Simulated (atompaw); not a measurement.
Building the PAW (atompaw) potential for O (Z = 8) (PBE, scalar-relativistic).

atompaw 4.2.0.5 input, output lines left out:

```
O 8
GGA-PBE scalarrelativistic loggrid 1500 logderivrange -4 5 226
2 2 0 0 0 0
2 0 1
2 1 5
0 0 0
c
v
v
1
1.65 1.55 1.50 1.50
y
-0.55
n
y
-0.3
n
modrrkj vanderbiltortho besselshape
2 0 troulliermartins
1.65
1.65
1.65
1.65
```

Does this generation succeed?

No. atompaw 4.2.0.5 stopped with "atompaw: The overlap operator has at least one negative eigenvalue!": the overlap operator built from these waves and projectors is not positive definite.

The atompaw run behind this lasted 0.89 s of wall time on one thread (processor not recorded).
